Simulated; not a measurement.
# One elementary step

Start structure (GeSiH₇, doublet), relaxed at PBE0-D4/def2-TZVP:

| atom | x (Å) | y (Å) | z (Å) |
| --- | --- | --- | --- |
| H1 | -0.1168 | 0.5882 | -0.3966 |
| Ge2 | -0.3609 | 1.8463 | -1.2453 |
| Si3 | 0.3994 | -2.0313 | 1.3690 |
| H4 | -0.8521 | 1.4364 | -2.6403 |
| H5 | -1.4223 | 2.7238 | -0.5679 |
| H6 | 0.9475 | 2.6376 | -1.3770 |
| H7 | 1.5496 | -2.7664 | 0.7813 |
| H8 | 0.6973 | -1.5868 | 2.7557 |
| H9 | -0.8416 | -2.8477 | 1.3211 |

The step: GeH₄ + SiH₃ → GeH₃ + SiH₄; bonds formed: H1–Si3; bonds broken: H1–Ge2. Program: an electronic-structure code. Basis: def2-TZVPP and def2-QZVPP. Cores are frozen in the correlated methods; orbitals are unrestricted. Filled d shells of the heavier atoms are correlated. The def2 sets are not built for correlating such inner shells, so the correlated values are less sure here. Extrapolation: Hartree–Fock as exp(−7.88 √X), correlation as X^−2.97. Energies below are by CCSD(T) at an estimated basis limit (MP2 extrapolated from triple and quadruple zeta, plus CCSD(T) − MP2 in triple zeta).

Q: What are the electronic barrier and the energy of the step, from the start structure to the end structure? (An estimate is asked for; the value comes from the calculation.)

A: Computed: Barrier 26.1 kJ/mol; step energy -24.4 kJ/mol (downhill); reverse barrier, their difference, 50.6 kJ/mol. Barrier and step energy count from the start structure, the reverse barrier from the end structure.

The saddle point: One imaginary mode of 498i cm⁻¹.
| pair | start (Å) | saddle (Å) | end (Å) |
| --- | --- | --- | --- |
| H1–Si3 | 3.20 | 1.91 | 1.49 |
| H1–Ge2 | 1.54 | 1.70 | 3.34 |

Zero-point energy (harmonic, PBE0-D4): ZPE is 133.8 kJ/mol at the start and 126.1 kJ/mol at the saddle, so the barrier goes from 26.1 to 18.4 kJ/mol.

T1 diagnostic: at most 0.014. ⟨S²⟩ of the unrestricted Hartree–Fock references: 0.75 to 0.77 (a pure state has 0.75). The start structure is not quite a true minimum (one mode of 55i cm⁻¹). The end structure is not quite a true minimum (one mode of 55i cm⁻¹).

Radical steps of this kind take place in plasma deposition and etching.

For scale, one of the runs: CCSD(T)/def2-TZVPP, 188 basis functions, launched by `dft run in.yaml --threads 4 --pin off --events-out ev --progress --plain --max-ram 9574MiB`. The run took 87 s on 4 CPU threads of an Intel Xeon Platinum 8259CL (shared host), with 4.8 GiB of host memory at its peak.
